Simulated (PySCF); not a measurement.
Several orderings of computed values.

All species are isolated and taken at one optimised geometry, non-relativistic unless stated; the electronic structure was computed with PySCF and density fitting.

The conformers computed, where there is a choice (atom-mapped SMILES and torsion angles):
- `[CH2:1]=[N:2][C:3]1=[CH:4][C@H:5]2[CH:6]=[CH:7][C@@H:8]1[CH:9]=[CH:10]2`: C1–N2–C3–C4 45°
- `[CH3:1][N:2]([CH3:3])[Si@H:4]([O:5][SiH3:6])[C:7]([F:8])([F:9])[F:10]`: C1–N2–Si4–O5 -45°, N2–Si4–O5–Si6 -83°, N2–Si4–C7–F8 43°
- `[CH2:1]=[C:2]([CH3:3])[Si@@H:4]([Cl:5])[C@H:6]([CH3:7])[O:8][CH3:9]`: C1–C2–Si4–Cl5 -107°, C2–Si4–C6–C7 69°, Si4–C6–O8–C9 -158°
- `[CH3:1][C:2]#[C:3][c:4]1[cH:5][cH:6][cH:7][cH:8][c:9]1[NH2:10]`: H–N10–C9–C8 -23°, H–N10–C9–C8 -164°
- `[CH2:1]=[C:2]1[CH:3]=[CH:4][C:5]([C@@H:6]([CH3:7])[C:8]#[N:9])=[CH:10]1`: C4–C5–C6–C7 -63°
- `[CH3:1][SiH2:2][Si@H:3]([SiH2:4][O:5][SiH3:6])[S:7][SiH3:8]`: C1–Si2–Si3–Si4 86°, Si2–Si3–Si4–O5 49°, Si3–Si4–O5–Si6 180°, Si2–Si3–S7–Si8 -169°
- `[CH2:1]=[CH:2][CH2:3][Si@@H:4]([Cl:5])[C@H:6]([CH3:7])[O:8][CH3:9]`: C1–C2–C3–Si4 104°, C2–C3–Si4–Cl5 59°, C3–Si4–C6–C7 179°, Si4–C6–O8–C9 -167°
- `[CH3:1][C:2](=[O:3])[O:4][SiH2:5][N:6]([SiH3:7])[SiH3:8]`: C1–C2–O4–Si5 -179°, C2–O4–Si5–N6 179°, O4–Si5–N6–Si7 1°

The conformers of `CC[C@@H]1C[SiH2][C@H](Cl)CO1` and `C[SiH2][Si@H]([SiH2]P)[SiH2]C=O` aren't listed.

(1) Rank by dipole moment, highest first (PBE0/pcSseg-1 at GFN2-xTB geometries).
A. `CN(C)[Si@H](O[SiH3])C(F)(F)F`
B. `C=C(C)[Si@@H](Cl)[C@H](C)OC`
C. `CC#Cc1ccccc1N`
D. `C=NC1=C[C@H]2C=C[C@@H]1C=C2`
E. `C=C1C=CC([C@@H](C)C#N)=C1`

(2) By how much do the two ends of that ranking differ?

(3) Rank by HOMO–LUMO gap, highest first (PBE0/pcSseg-1 at GFN2-xTB geometries).
A. `C=CC[Si@@H](Cl)[C@H](C)OC`
B. `CN1C=CC2=CC=CC=C21`
C. `C[SiH2][Si@H]([SiH2]O[SiH3])S[SiH3]`
D. `C[SiH2][Si@H]([SiH2]P)[SiH2]C=O`
E. `CC[C@@H]1C[SiH2][C@H](Cl)CO1`

(4) By how much do the two ends of that ranking differ?

(5) Rank by smallest rotational constant, lowest first (GFN2-xTB).
A. `C#Cc1cccc2c1C=C(F)[SiH2]2`
B. `C1=C[C@H]2C=C[C@@H]1C(=C2)N=C`
C. `C[SiH2][Si@H]([SiH2]O[SiH3])S[SiH3]`
D. `CC#Cc1ccccc1N`

(6) Rank by HOMO energy, highest first (PBE0/pcSseg-1 at GFN2-xTB geometries).
A. `C=C(C)[Si@H]([C@H](C)OC)Cl`
B. `C[SiH2][Si@H]([SiH2]P)[SiH2]C=O`
C. `C#Cc1cccc2c1C=C(F)[SiH2]2`
D. `C=NC1=C[C@H]2C=C[C@@H]1C=C2`
E. `C=C1C=CC([C@@H](C)C#N)=C1`
F. `[SiH3]S[Si@@H]([SiH2]O[SiH3])[SiH2]C`
G. `CN(C)[Si@H](O[SiH3])C(F)(F)F`
H. `CC(=O)O[SiH2]N([SiH3])[SiH3]`

(7) By how much do the two ends of that ranking differ?

Answers

(1) E (4.45 D), A (3.03 D), B (2.25 D), C (2.01 D), D (1.32 D).

(2) By 3.13 D, between `C=C1C=CC([C@@H](C)C#N)=C1` and `C=NC1=C[C@H]2C=C[C@@H]1C=C2`.

(3) E (7.99 eV), A (7.34 eV), C (5.86 eV), B (5.58 eV), D (5.43 eV).

(4) By 2.56 eV, between `CC[C@@H]1C[SiH2][C@H](Cl)CO1` and `C[SiH2][Si@H]([SiH2]P)[SiH2]C=O`.

(5) C (0.298 GHz), A (0.452 GHz), D (0.651 GHz), B (1.158 GHz).

(6) D (-5.82 eV), C (-6.53 eV), E (-6.73 eV), G (-6.84 eV), F (-6.99 eV), B (-7.12 eV), A (-7.43 eV), H (-7.63 eV).

(7) By 1.81 eV, between `C=NC1=C[C@H]2C=C[C@@H]1C=C2` and `CC(=O)O[SiH2]N([SiH3])[SiH3]`.

Run times: 12 timed runs behind this (PBE0/pcSseg-1 NMR shielding; inputs of 19 to 22 atoms) took 28 s to 1.9 min of wall time each (median 56 s), on one thread of various Arm Neoverse processors (where recorded). Some hosts were shared, so the times are rough.
